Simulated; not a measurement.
Isolated molecules relaxed with PBE0-D4/def2-TZVP; ΔE leaves out vibrations. CCSD(T)/CBS is the MP2 limit (def2-TZVPP, def2-QZVPP) plus CCSD(T) − MP2 in def2-TZVPP, frozen cores. DFT in def2-TZVPP. One conformer a species, not always the lowest.

`[BH2][AlH][CH2][SiH3]` + `FC([SiH3])S` → `BSC(F)[SiH3]` + `[AlH2][CH2][SiH3]`  (cleavage of the B–Al bond)

```json
{"level": "r2SCAN-D4", "ΔE (kcal/mol)": "-31.1"}
{"level": "r2SCAN0-D4", "ΔE (kcal/mol)": "-30.8"}
{"level": "BHLYP-D4", "ΔE (kcal/mol)": "-30.2"}
{"level": "ωB97M-V", "ΔE (kcal/mol)": "-30.6"}
```

(1) What does CCSD(T)/CBS give? (An estimate is asked.)

(2) What do rigid-rotor, harmonic-oscillator terms from PBE0-D4/def2-TZVP frequencies (298.15 K, 1 bar) make of the CCSD(T)/CBS value? (Estimate.)

Largest T1 diagnostic among the species: 0.014.

## Answers

(1) Computed: -30.0 kcal/mol. The listed levels differ from it by -1.1, -0.8, -0.2, -0.6 kcal/mol.

(2) Computed: ΔZPE = +0.2 kcal/mol, ΔH = -30.0 kcal/mol, ΔS = -9 J/(mol·K), ΔG = -29.4 kcal/mol. Modes under 50 cm⁻¹ make the entropy rough.

At CCSD(T), def2-SVP lies −1.9 kcal/mol from the extrapolated value and def2-TZVPP −0.0 kcal/mol. Leaving LDA and LC-ωPBE aside and taking each functional with its dispersion term where it has one, the values, not all of them listed here, spread over 3.5 kcal/mol, from B97M-V to ωB97X-V. LDA lies −1.9 kcal/mol from PBE without D4. In def2-TZVPP, CCSD(T) changes the Hartree–Fock value by −1.6 kcal/mol (the triples alone add −0.9 kcal/mol) and MP2 changes it by −3.8 kcal/mol.

CCSD(T)/CBS has its own doubt, a few kJ/mol and more with outer-core shells, so smaller differences from it don't rank the levels.

Wall times of runs on species here (9 to 12 atoms): PBE0-D4/def2-TZVPP single point (4 runs), 1.7 to 4.3 s each; r2SCAN-D4/def2-TZVPP single point (4 runs), 2.6 to 7.5 s each; wB97M-V/def2-TZVPP single point (4 runs), 6 to 18 s each; PBE0-D4/def2-TZVP vibrational analysis (4 runs), 61 s to 3.5 min each. They ran on 2 to 4 threads of various Arm Neoverse and Intel Xeon processors (where recorded). Some hosts were shared, so the times are rough. The program was a development build.
